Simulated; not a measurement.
HGe, charge +1, singlet, at a GFN2-xTB geometry (a state made from the parent by changing its charge).

Input for the program:
Input:
```yaml
crystal:
  periodic: [false, false, false]
  atoms:
    - {symbol: Ge, position_ang: [-0.00000000, -0.00000000, -0.04941072]}
    - {symbol: H, position_ang: [0.00000000, 0.00000000, 1.58114315]}
basis:
  gaussian:
    orbitals: def2-SVPD
hamiltonian:
  xc: r2scan
total_charge: 1
accuracy: high
```

What does this run give for the number of basis functions, total energy?


The number of basis functions is 46 and the total energy comes out as -2076.9622 Eh.
